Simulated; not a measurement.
Reactions of Al2ClFH4Si, SMILES `F[SiH]([AlH2])[AlH][Cl]`.

Calculated with an electronic-structure code (gas phase, PBE0-D4/def2-TZVP geometries, no zero-point term in ΔE). CCSD(T)/CBS adds triple-zeta CCSD(T) − MP2 to the extrapolated MP2 energy (def2 sets, frozen cores). This one scheme is used for every species. Double bonds are as drawn, so ΔE can hold a change between cis and trans. Each species was taken in one conformer, which may not be the lowest. Close contacts that the SMILES don't draw, and that count in the energies: Cl···Al 2.51 Å in `F[SiH]([AlH2])[AlH][Cl]`; H···Al 1.99 Å in `B[NH][AlH][Cl]`; O···B 1.68 Å in `BCO`; S···Al 2.54 Å in `[AlH2][O]CS`.

Problem. Order these by ΔE at CCSD(T)/CBS, lowest first. (Best estimate.)
A. `F[SiH]([AlH2])[AlH][Cl]` + `CC` → `CC[SiH](F)[AlH2]` + `[AlH2][Cl]`
B. `F[SiH]([AlH2])[AlH][Cl]` + `C/C=C/N` → `C/C=[C](\N)[AlH2]` + `F[SiH2][AlH][Cl]`
C. `F[SiH]([AlH2])[AlH][Cl]` + `BN` → `B[NH][AlH][Cl]` + `F[SiH2][AlH2]`
D. `F[SiH]([AlH2])[AlH][Cl]` + `BCO` → `BC[O][AlH][Cl]` + `F[SiH2][AlH2]`
E. `F[SiH]([AlH2])[AlH][Cl]` + `OCS` → `[AlH2][O]CS` + `F[SiH2][AlH][Cl]`
F. `F[SiH]([AlH2])[AlH][Cl]` + `CNC` → `C[N](C)[AlH][Cl]` + `F[SiH2][AlH2]`

Solution. E (-142.9 kJ/mol), D (-116.3 kJ/mol), F (-75.5 kJ/mol), C (-53.5 kJ/mol), B (+11.1 kJ/mol), A (+29.0 kJ/mol).

Largest T1 diagnostic: 0.013, for `F[SiH]([AlH2])[AlH][Cl]`.

Wall-clock times of runs on species here (4 to 13 atoms): PBE0-D4/def2-TZVP relaxation (16 runs), 1.8 to 46 s each; PBE0-D4/def2-TZVP vibrational analysis (14 runs), 2.9 s to 3.9 min each. They ran on 2 to 4 threads of various AMD EPYC, Arm Neoverse and Intel Xeon processors (where recorded). Some hosts were shared, and the program was a development build.
